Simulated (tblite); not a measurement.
Species: C4H8OS2 (charge -1 and doublet state).
Numbering: `[CH3:1][O:2][C:3]([S-:4])[CH2:5][CH2:6][SH:7]` (hydrogens: H8, H9, H10 on C1; H11, H12 on C5; H13, H14 on C6; H15 on S7)

Structure used (GFN2-xTB), in Å, numbered top down from 1:
```xyz
15
C4H8OS2 angstrom
C      2.5064   -0.1329    0.2943
O      1.2653   -0.7215    0.0836
C      0.3518    0.0670   -0.6681
S      0.4918    1.7757   -0.7165
C     -0.9922   -0.5830   -0.7183
C     -1.8739   -0.3256    0.5175
S     -2.5315    1.3741    0.5392
H      3.0911   -0.8282    0.9017
H      3.0299    0.0566   -0.6543
H      2.4060    0.8266    0.8175
H     -1.5321   -0.2343   -1.6047
H     -0.8401   -1.6660   -0.7970
H     -1.2949   -0.4760    1.4312
H     -2.7431   -0.9892    0.5290
H     -1.3388    1.8647    0.0231
```

Method: GFN2-xTB as coded in tblite; computed harmonic values from a numerical Hessian at the method's own geometry, unscaled. The method is semi-empirical: single wavenumbers can be off by several per cent or more. Modes of hydrogen on sulfur can be 10 to 20 % off. One conformer, not necessarily the lowest. Open shells enter through the occupations alone, without spin polarisation, and single modes of such species can be off by tens of per cent.

Harmonic wavenumbers (cm⁻¹): 34.8, 59.2, 123.7, 164.8, 198.9, 250.3, 254.0, 349.9, 438.6, 512.9, 563.3, 647.5, 691.8, 836.1, 874.7, 949.3, 976.2, 1038.5, 1104.6, 1112.3, 1138.2, 1163.2, 1173.2, 1219.0, 1266.6, 1299.9, 1403.5, 1446.9, 1457.6, 1463.8, 1503.5, 1659.8, 2857.1, 2905.5, 2908.9, 2925.8, 2935.8, 2956.0, 2963.3.

A = 2975, B = 1121, C = 925.6 MHz; mass 136.002 u (most abundant isotopes); point group C1, symmetry number 1; spin multiplicity 2.

Task: What is the zero-point energy?

Result: Half the sum of the wavenumbers: 23915 cm⁻¹ = 68.38 kcal/mol.

Task: Entropy at 273.15 K, 1 bar (ideal gas, RRHO, classical rotation)?

Result: Translation 40.23, rotation 28.77, vibration 23.95, spin (R ln 2) 1.38: S = 94.3 cal/(mol K).

Task: And Cp and H(273.15 K) − H(0)?

Result: Cp = 30.77 cal/(mol K), of which vibrations give 22.82 (their classical limit is 39 R = 77.5); H(273.15 K) − H(0) = 5.48 kcal/mol without the zero-point energy, 3.31 from vibrations.

Task: How do the functions run with temperature in this model?

Result: 
| T (K) | S (cal/(mol K)) | Cp (cal/(mol K)) | H − H(0) (kcal/mol) | G − H(0) (kcal/mol) | ln q(vib) |
| --- | --- | --- | --- | --- | --- |
| 100 | 71.0 | 17.7 | 1.28 | -5.82 | 1.89 |
| 200 | 85.6 | 25.3 | 3.44 | -13.69 | 4.28 |
| 300 | 97.3 | 32.8 | 6.34 | -22.85 | 6.55 |
| 500 | 117.5 | 46.9 | 14.37 | -44.39 | 10.84 |
| 800 | 142.8 | 60.5 | 30.67 | -83.57 | 16.86 |
| 1000 | 157.0 | 66.3 | 43.37 | -113.58 | 20.55 |

q(vib) and H(0) count from the zero-point level.

Task: What must be added to the electronic energy to get the Gibbs energy at 273.15 K and 1 bar?

Result: ZPE + [H(273.15 K) − H(0)] − T·S = 68.38 + 5.48 − 25.77 = 48.09 kcal/mol.

Task: Blend soft modes into free rotors: weight 1/[1 + (100 cm⁻¹/ν̃)⁴] for the oscillator and the rest for a rotor with moment μB/(μ + B), μ = h/(8π²ν), B = 10⁻⁴⁴ kg m². What vibrational entropy results?

Result: 21.45 cal/(mol K) in place of 23.95, which changes −T·S at 273.15 K by +0.69 kcal/mol.

Hindered rotation and anharmonicity are outside this model. Other conformers, if any are populated, would add a mixing term that is left out. The structure is chiral; the term R ln 2 for an equal mix with its mirror image is left out.

Timing: the GFN2-xTB harmonic vibrations run behind this (15 atoms in its input) needed 0.5 s on one thread of Arm Neoverse V1. The host was shared, so the time is rough.
